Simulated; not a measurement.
`BCCCCl` + `OC([SiH3])Cl` → `BC([SiH3])Cl` + `OCCCCl`  (formal exchange of groups at a B–C bond)

Gas-phase electronic energies from the program, PBE0-D4/def2-TZVP geometries. CBS: MP2 limit from def2 TZ/QZ plus the TZ coupled-cluster correction, frozen cores. DFT in def2-TZVPP. Each species was taken in one conformer, which may not be the lowest.

```json
{"level": "r2SCAN-D4", "ΔE (kJ/mol)": "-9.8", "difference from CCSD(T)/CBS": "4.2"}
{"level": "PBE0-D4", "ΔE (kJ/mol)": "-12.0", "difference from CCSD(T)/CBS": "2.0"}
{"level": "ωB97X-V", "ΔE (kJ/mol)": "-11.6", "difference from CCSD(T)/CBS": "2.4"}
{"level": "ωB97M-V", "ΔE (kJ/mol)": "-12.1", "difference from CCSD(T)/CBS": "1.9"}
{"level": "B2PLYP", "ΔE (kJ/mol)": "-11.3", "difference from CCSD(T)/CBS": "2.7"}
{"level": "PBE", "ΔE (kJ/mol)": "-8.4", "difference from CCSD(T)/CBS": "5.6"}
{"level": "r2SCAN", "ΔE (kJ/mol)": "-9.7", "difference from CCSD(T)/CBS": "4.3"}
{"level": "PBE0", "ΔE (kJ/mol)": "-11.5", "difference from CCSD(T)/CBS": "2.5"}
{"level": "HF/def2-TZVPP", "ΔE (kJ/mol)": "-13.1", "difference from CCSD(T)/CBS": "0.9"}
{"level": "MP2/def2-TZVPP", "ΔE (kJ/mol)": "-15.1", "difference from CCSD(T)/CBS": "-1.1"}
{"level": "CCSD/def2-TZVPP", "ΔE (kJ/mol)": "-15.1", "difference from CCSD(T)/CBS": "-1.1"}
{"level": "CCSD(T)/def2-TZVPP", "ΔE (kJ/mol)": "-14.6", "difference from CCSD(T)/CBS": "-0.6"}
{"level": "HF/def2-QZVPP", "ΔE (kJ/mol)": "-13.1", "difference from CCSD(T)/CBS": "0.9"}
{"level": "MP2/def2-QZVPP", "ΔE (kJ/mol)": "-14.7", "difference from CCSD(T)/CBS": "-0.7"}
{"level": "MP2/CBS(def2)", "ΔE (kJ/mol)": "-14.5", "difference from CCSD(T)/CBS": "-0.5"}
{"level": "CCSD/CBS(def2)", "ΔE (kJ/mol)": "-14.5", "difference from CCSD(T)/CBS": "-0.5"}
{"level": "CCSD(T)/CBS", "ΔE (kJ/mol)": "-14.0", "difference from CCSD(T)/CBS": "0"}
```

Largest T1 diagnostic among the species: 0.011.

From PBE to PBE0 (25 % exact exchange), in def2-TZVPP and without D4, ΔE moves by −3.1 kJ/mol.

CCSD(T)/CBS has its own doubt, a few kJ/mol and more with outer-core shells, so smaller differences from it don't rank the levels.

Wall times of runs on species here (9 to 13 atoms): PBE0-D4/def2-TZVPP single point (4 runs), 2.9 to 7.5 s each on 2 to 4 threads; wB97X-V/def2-TZVPP single point (4 runs), 7 to 19 s each on 2 to 4 threads; wB97M-V/def2-TZVPP single point (4 runs), 11 to 25 s each on 2 to 4 threads; PBE0-D4/def2-TZVP relaxation (4 runs), 18 to 69 s each on 2 to 4 threads; MP2/def2-QZVPP single point (4 runs), 25 to 49 s each on 2 to 4 threads; PBE0-D4/def2-TZVP vibrational analysis (2 runs), 2.4 to 4.4 min each on 2 threads. They ran on various Arm Neoverse and Intel Xeon processors. The hosts were shared, and the program was a development build.
